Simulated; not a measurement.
input.yaml

```yaml
crystal:
  periodic: [false, false, false]
  atoms:
    - { symbol: Ge, position_ang: [0.0, 0.0, 0.0] }
    - { symbol: Cl, position_ang: [0.0, 0.0, 2.57] }
    - { symbol: O, position_ang: [1.6691, 0.0, -0.5894] }
    - { symbol: H, position_ang: [1.9855, -0.9521, -0.7061] }
    - { symbol: O, position_ang: [-0.8337, 1.4443, -0.5894] }
    - { symbol: H, position_ang: [-1.7915, 1.2136, -0.8118] }
    - { symbol: O, position_ang: [-0.8337, -1.4443, -0.5894] }
    - { symbol: H, position_ang: [-1.2883, -1.91, 0.183] }
    - { symbol: F, position_ang: [1.0384, 1.566, 0.6243] }
    - { symbol: H, position_ang: [0.7765, 1.1711, 1.7575] }
basis:
  gaussian: { orbitals: def2-SVP }
hamiltonian:
  xc: pbe0
  dispersion: d4
relax:
  f_tol: 0.15
  max_steps: 25
  restrain:
    - { distance: [0, 8], at: 1.68, k: 30.0 }
    - { distance: [9, 1], at: 1.37, k: 30.0 }
    - { distance: [0, 1], at: 3.42, k: 30.0 }
    - { distance: [9, 8], at: 2.12, k: 30.0 }
```

Run as:

```bash
$ dft run input.yaml --threads 4 --pin off --max-ram 5120MiB --backend cpu --events-out ev --progress --plain --runs-dir out
```

Hardware: 4 threads of Arm Neoverse V1, on a shared host.

Question: Roughly how long does this run take, and how much memory?

Answer: 43 s, with a peak of 0.35 GiB, for 16 ionic steps.
